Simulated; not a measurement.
Energy profile

The step: CH₆OSSi ([CH3][SiH]([OH])[SH]) → CH₄OSi ([CH3][SiH][O]) + H₂S (still joined by a long Si–S bond); bonds formed: S2–H4; bonds broken: O3–H4; bonds weakened to dative contacts: Si1–S2 (atoms numbered as in the saddle structure below).

Si1  (-0.512, -0.341, -0.579)
S2  (1.388, 1.079, -1.282)
O3  (0.228, -1.555, -1.193)
H4  (1.368, -0.305, -1.599)
H5  (-1.601, 0.361, -1.315)
C6  (-0.694, -0.058, 1.246)
H7  (2.072, 0.861, -0.146)
H8  (-0.910, 0.990, 1.469)
H9  (0.198, -0.374, 1.790)
H10  (-1.536, -0.657, 1.609)
(Å)

Electronic energies by CCSD(T) at an estimated basis limit (MP2 extrapolated from triple and quadruple zeta, plus CCSD(T) − MP2 in triple zeta), on PBE0-D4/def2-TZVP structures; CH6OSSi, singlet; no counterpoise correction. Program: an electronic-structure code. Basis: def2-TZVPP and def2-QZVPP. Cores are frozen in the correlated methods. Extrapolation: Hartree–Fock as exp(−7.88 √X), correlation as X^−2.97.

Problem. Give the profile in kcal/mol, counted from the start structure. (An estimate is asked for; the value comes from the calculation.)

Solution. Computed:
```
                                                                                                         point  kcal/mol
                                                                                               start structure      0.00
                                                                                                        saddle     53.94
                                                                                                 end structure     50.50
separated: CH4OSi (linked as [CH3][SiH][O]; Si1, O3, H5, C6, H8, H9, H10; singlet) + H2S (S2, H4, H7; singlet)     60.39
```

The T1 diagnostic stays at or below 0.019.

For scale, one of the runs: CCSD(T)/def2-TZVPP, 230 basis functions, launched by `dft run in.yaml --threads 4 --pin off --events-out ev --progress --plain --max-ram 9574MiB`. Time: 69 s of wall clock on 4 CPU threads of an Arm Neoverse V2; the host was shared. Peak host memory: 3.7 GiB.
